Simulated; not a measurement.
Reaction (cleavage of the Ga–Si bond): `B/C=C\O[SiH2][GaH2]` + H–F → `[F][GaH2]` + `B/C=C/O[SiH3]`

Program: an electronic-structure code. Geometries: PBE0-D4/def2-TZVP. ΔE: electronic, gas phase. CBS: MP2 limit from def2 TZ/QZ plus the TZ coupled-cluster correction, frozen cores. This one scheme is used for every species. Double bonds are as drawn, so ΔE can hold a change between cis and trans. For Ga outer-core shells are correlated without core-valence functions, which leaves a few kJ/mol of doubt a bond. Scalar relativity is left out up to krypton. Each species was taken in one conformer, which may not be the lowest.

| species | SCS-MP2/def2-QZVPP energy (Eh) |
| --- | --- |
| `B/C=C\O[SiH2][GaH2]` | -2393.51585 |
| H–F | -100.36288 |
| `[F][GaH2]` | -2024.68151 |
| `B/C=C/O[SiH3]` | -469.24182 |

Q: Work out ΔE.

A: ΔE = (-2024.68151) + (-469.24182) − (-2393.51585) − (-100.36288) = -0.04460 Eh = -117.1 kJ/mol. CCSD(T)/CBS gives -100.5 kJ/mol.

Largest T1 diagnostic among the species: 0.014.

The D4 term adds +11.1 kJ/mol with B3LYP and +6.3 kJ/mol with PBE0; it sums over pairs of atoms, weighted by their polarisabilities, and B3LYP, whose exchange is more repulsive, gets the larger term. In def2-TZVPP, CCSD(T) changes the Hartree–Fock value by +29.0 kJ/mol (the triples alone add +2.4 kJ/mol) and MP2 changes it by +23.5 kJ/mol.

B3LYP here is the variant with VWN-RPA as its local correlation; programs differ in this.

Wall-clock times of runs on species here (2 to 14 atoms): PBE0-D4/def2-TZVPP single point (4 runs), 0.15 to 3.4 s each on 2 to 4 threads, plus one NVIDIA H100 GPU for one of the runs; PBE0-D4/def2-TZVP vibrational analysis (3 runs), 1.2 s to 2.1 min each on 2 threads, plus one NVIDIA H100 GPU for one of the runs. They ran on AMD EPYC 7R13 or Arm Neoverse V1 (where recorded). Some hosts and some GPUs were shared, and the program was a development build.
